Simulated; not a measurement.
Results of a calculation; reference values are marked as such.
Excited configurations of the francium ion Fr2+: one electron is placed in a higher orbital outside [Hg] 6p4. The ground configuration is [Hg] 6p5. Code: a radial shooting solver on a logarithmic mesh with Libxc functionals. Model: Dirac Kohn-Sham, PBE, spin-unpolarised, spherical densities, finite nucleus; open shells fill j = l - 1/2 first; Fermi nuclear charge, rms radius 5.6951 fm. Excitation = E - E(ground); binding = E(ion) - E, where the ion is the core of charge +3; n* = 3/sqrt(2 binding) in atomic units, and the quantum defect is n - n*.

outer orbital  excitation (eV)  binding (eV)     n*  quantum defect  eigenvalue (eV)  <r> (bohr)
5f5/2                   18.420        11.700  3.235           1.765           -7.708       2.796
6f5/2                   23.077         7.043  4.170           1.830           -5.704       6.835
7s1/2                   13.817        16.302  2.741           4.259          -13.674       3.956
7p1/2                   17.034        13.085  3.059           3.941          -10.917       4.608
7d3/2                   21.809         8.310  3.839           3.161           -6.966       6.721
7f5/2                   25.383         4.737  5.084           1.916           -3.950       11.29

Estimate the row for 6d3/2.

Answer. excitation (eV) 14.273; binding (eV) 15.846; n* 2.780; quantum defect 3.220; eigenvalue (eV) -12.430; <r> (bohr) 3.193. The Delta-SCF ionisation energy is 30.120 eV (NIST Atomic Spectra Database: 34 eV, semi-empirical). Self-interaction in the functional shifts the binding energies and quantum defects, so they are the method's values and not measured ones. Spin polarisation and multiplet splitting are left out, so open shells lie too high by an amount that depends on their filling.

Beside tabulated values, note that spin-unpolarised runs miss the spin-polarisation part of the exchange energy of open shells.

Run times: 9 timed runs behind this took 0.13 to 0.15 s of wall time each (median 0.15 s), on one thread (processor not recorded).
